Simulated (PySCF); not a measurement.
Isomers of [C7H10F3]+ (charge +1). Level of theory: PySCF, PBE0-D3(BJ)/def2-SVP geometry optimisation, gas phase. Energies are electronic, without zero-point or thermal terms, for one conformer each. No frequencies were run at this level. Point groups hold within 0.08 Å.

Question: Order them by energy at this level, lowest first, and give relative energies in kcal/mol.
A. `[CH2:1]=[C:2]([CH2:3][C:4]([F:5])([F:6])[F:7])[C+:8]([CH3:9])[CH3:10]` (charge +1) with C1–C2–C3–C4 -85°
B. `[CH3:1][C+:2]1[CH2:3][CH2:4][C@@H:5]([C:6]([F:7])([F:8])[F:9])[CH2:10]1` (charge +1) with C1–C2–C3–C4 165°, C2–C3–C4–C5 28°, C3–C4–C5–C6 -155°, C4–C5–C10–C2 26°

Answer: B (0.0), A (15.5).

| SMILES | E (Eh) | E rel (kcal/mol) | dipole about centre of mass (D) | point group | A, B, C (MHz) |
| --- | --- | --- | --- | --- | --- |
| C[C+]1CC[C@@H](C(F)(F)F)C1 | -571.00596 | 0.0 | 11.03 | C1 | 2719, 816.7, 724.1 |
| C=C(CC(F)(F)F)[C+](C)C | -570.98122 | 15.5 | 8.98 | C1 | 2239, 887.6, 757.1 |

Run times: of two timed runs behind this (PBE0-D3(BJ)/def2-SVP geometry optimisation; inputs of 20 atoms), the shorter took 4.8 min of wall time and the longer 5.7 min, on one thread of Arm Neoverse V1 (where recorded). Some hosts were shared, so the times are rough.
